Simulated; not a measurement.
Md2.5+, 98.5 electrons, occupied as [Xe] 4f14 5d10 5f(up 6.5, down 6.5) 6p6 6s(up 1, down 0.5) (fractional occupations, a model configuration).

Calculated with a radial shooting solver on a logarithmic mesh with Libxc functionals: scalar-relativistic Kohn-Sham, PBEsol, spin-polarised, spherical densities, finite nucleus; Fermi nuclear charge, rms radius 5.89 fm (estimated from 0.836 A^(1/3) + 0.57 fm).

Energy parts (hartree):
total: -35598.0380
kinetic: 43730.9557
electron-nucleus: -91779.1115
Hartree: 13002.3195
exchange-correlation: -552.2016

Orbitals (lengths in bohr, moments of r in powers of bohr):
orbital,occ.,eigenvalue (hartree),<r^2>,<r^4>
1s up,1,-5372.271,0.0001989,1.172e-07
1s down,1,-5372.269,0.0001989,1.172e-07
2s up,1,-1043.072,0.002932,0.00001526
2s down,1,-1043.071,0.002932,0.00001526
2p up,3,-834.8156,0.002775,0.00001547
2p down,3,-834.8146,0.002775,0.00001547
3s up,1,-271.5026,0.01884,0.0005367
3s down,1,-271.5016,0.01884,0.0005367
3p up,3,-214.8925,0.02106,0.0006940
3p down,3,-214.8916,0.02106,0.0006940
3d up,5,-172.6569,0.01770,0.0005441
3d down,5,-172.6560,0.01770,0.0005441
4s up,1,-73.28472,0.08525,0.01036
4s down,1,-73.28324,0.08524,0.01036
4p up,3,-54.86560,0.1024,0.01519
4p down,3,-54.86394,0.1024,0.01519
4d up,5,-38.77486,0.1106,0.01861
4d down,5,-38.77304,0.1106,0.01861
4f up,7,-22.60075,0.1041,0.01867
4f down,7,-22.59899,0.1041,0.01867
5s up,1,-17.49190,0.3456,0.1665
5s down,1,-17.48907,0.3455,0.1665
5p up,3,-11.55942,0.4485,0.2859
5p down,3,-11.55615,0.4483,0.2856
5d up,5,-6.02502,0.6046,0.5495
5d down,5,-6.01967,0.6040,0.5482
5f up,6.5,-1.01969,1.366,3.954
5f down,6.5,-1.01018,1.368,3.987
6s up,1,-3.09480,1.672,4.025
6s down,0.5,-3.08079,1.674,4.040
6p up,3,-1.73224,2.696,10.89
6p down,3,-1.72132,2.709,11.00

The highest occupied level is 5f down at -27.488 eV. Spin moment in Bohr magnetons: 0.5. The density falls to 0.001 e/bohr^3 at r = 3.37 bohr. Summed over all electrons, <r^2> = 49.63 bohr^2, which gives a Langevin (diamagnetic) susceptibility term of -39.3 x 10^-6 cm^3/mol.

Timing: the run behind this needed 0.3 s of wall time on one thread (processor not recorded).
